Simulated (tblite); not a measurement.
C₄H₇O₂P.
Structure used (GFN2-xTB), in Å, numbered top down from 1:
```xyz
14
C4H7O2P angstrom
C      1.9594    1.9725    0.3528
C      1.4428    0.9073    0.5476
P      0.6976   -0.6593    0.9490
O      1.2012   -1.2817    2.1774
O      1.0070   -1.5693   -0.3453
C     -1.1000   -0.3459    0.8431
C     -1.4962    0.2192   -0.5095
H      2.4079    2.9045    0.1612
H      1.6051   -2.2672   -0.0710
H     -1.3575    0.3395    1.6532
H     -1.5934   -1.3006    1.0417
H     -2.5723    0.3725   -0.5597
H     -1.2025   -0.4642   -1.3024
H     -0.9998    1.1722   -0.6802
```

All values are computed: GFN2-xTB (tblite) harmonic vibrations without scaling, gas phase. Against measured fundamentals such values can be off by several per cent, at times by over 20. One conformer, not necessarily the lowest.

Harmonic wavenumbers (cm⁻¹): 73.4, 102.9, 125.1, 161.4, 183.5, 238.7, 287.9, 323.0, 371.1, 398.5, 423.2, 619.7, 670.8, 674.1, 727.2, 770.7, 816.3, 888.7, 972.7, 1004.8, 1085.8, 1207.9, 1239.0, 1281.0, 1408.2, 1435.2, 1489.9, 1495.7, 2219.2, 2953.5, 2969.2, 3029.7, 3036.4, 3047.6, 3363.3, 3574.1.

A = 2387, B = 2190, C = 1551 MHz; mass 118.018 u (most abundant isotopes); point group C1, symmetry number 1.

What is the zero-point energy?

Half the sum of the wavenumbers: 22335 cm⁻¹ = 267.18 kJ/mol.

What is S at 298.15 K and 1 bar for an ideal gas of classical rigid rotors and harmonic oscillators?

Translation 168.36, rotation 117.46, vibration 105.41: S = 391.2 J/(mol K).

And Cp and H(298.15 K) − H(0)?

Cp = 143.99 J/(mol K), of which vibrations give 110.74 (their classical limit is 36 R = 299.3); H(298.15 K) − H(0) = 27.16 kJ/mol without the zero-point energy, 17.25 from vibrations.

Which modes carry the vibrational entropy at 298.15 K?

73.4 cm⁻¹: 16.99; 102.9 cm⁻¹: 14.22; 125.1 cm⁻¹: 12.64; 161.4 cm⁻¹: 10.60; 183.5 cm⁻¹: 9.59; 238.7 cm⁻¹: 7.58 J/(mol K); the other 30 give 33.79 together.

Blend soft modes into free rotors: weight 1/[1 + (100 cm⁻¹/ν̃)⁴] for the oscillator and the rest for a rotor with moment μB/(μ + B), μ = h/(8π²ν), B = 10⁻⁴⁴ kg m². What vibrational entropy results?

100.89 J/(mol K) in place of 105.41, which changes −T·S at 298.15 K by +1.35 kJ/mol.

What must be added to the electronic energy to get the Gibbs energy at 298.15 K and 1 bar?

ZPE + [H(298.15 K) − H(0)] − T·S = 267.18 + 27.16 − 116.64 = 177.70 kJ/mol.

How do the functions run with temperature in this model?

```tsv
T (K)	S (J/(mol K))	Cp (J/(mol K))	H − H(0) (kJ/mol)	G − H(0) (kJ/mol)	ln q(vib)
150	310.5	95.0	9.33	-37.24	2.23
250	367.2	129.2	20.58	-71.22	4.59
400	437.5	171.5	43.27	-131.73	8.06
600	515.0	210.8	81.78	-227.25	12.38
900	608.2	248.1	151.06	-396.29	18.16
```

q(vib) and H(0) count from the zero-point level.

Hindered rotation and anharmonicity are outside this model. Other conformers, if any are populated, would add a mixing term that is left out. The structure is chiral; the term R ln 2 for an equal mix with its mirror image is left out.
